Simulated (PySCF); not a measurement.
# What settings do to a single point of [Th(MeCOO)2]2+

The sound run of [Th(MeCOO)2]2+ (singlet) uses PySCF 2.14.0, RKS B3LYP, Th Stuttgart RSC 1997 with ECP60, O def2-SVP, C def2-SVP, H def2-SVP; non-relativistic Hamiltonian with scalar-relativistic core potentials where named; density fitting; no spin-orbit coupling, grid (50, 194), threshold 1e-8 Eh and 55 cycles, at the relaxed geometry:

```xyz
15

Th    0.0026    0.0000    0.0000
O     0.7644    0.7611    1.9881
O    -0.7714   -0.7851    1.9855
C    -0.0085   -0.0127    2.7043
C     0.0004   -0.0128    4.1692
H    -0.8418   -0.5882    4.5747
H     0.9571   -0.4664    4.5002
H     0.0162    1.0264    4.5412
O     0.7644   -0.7611   -1.9881
O    -0.7714    0.7851   -1.9855
C    -0.0085    0.0127   -2.7043
C     0.0004    0.0128   -4.1692
H    -0.8418    0.5882   -4.5747
H     0.9571    0.4664   -4.5002
H     0.0162   -1.0264   -4.5412
```

There Th1 has a Mulliken charge of 1.74 e and the dipole about the centre of mass is 0.33 D. Each run below changes one thing and starts from free metal ions and neutral atoms unless it says otherwise; with 55 cycles, smearing, a level shift and second-order steps follow where DIIS fails, and their cycles count. Energy shifts count from the sound run. On f atoms grids over 110 angular points are at least (60, 302).

Q: One further run converged with energy shift (eV) 248.43, largest force component (eV/Å) 1054.52, charge on Th1 (e) 2.05, dipole about the centre of mass (D) 5.02. Which change was it?
A. threshold 0.001
B. O2 put 0.8 Å from Th1, limit 90 cycles
C. all coordinates × 1.12

A: B.

Q: And the other changes listed?

A: 
| change | outcome | cycles | energy shift (eV) | largest force component (eV/Å) | charge on Th1 (e) | dipole about the centre of mass (D) |
| --- | --- | --- | --- | --- | --- | --- |
| all coordinates × 1.12 | converged | 12 | 6.00 | 4.20 | 1.78 | 0.30 |
| threshold 0.001 | converged | 7 | 0.0071 | 0.19 | 1.74 | 0.49 |

Unsound on purpose, so not properties of the compound: O2 put 0.8 Å from Th1, limit 90 cycles.

Forces carry noise of the integration grid, about 0.01 to 0.03 eV/Å.

No frequency check is given that shows the relaxed geometry to be a minimum, and it was reached by following one of several unstable modes of a saddle point.

Cost: 5 timed runs behind this (inputs of 15 atoms) took 87 s to 2.8 min of wall time each (median 1.7 min), on 4 threads of Arm Neoverse V1. The hosts were shared with other jobs.
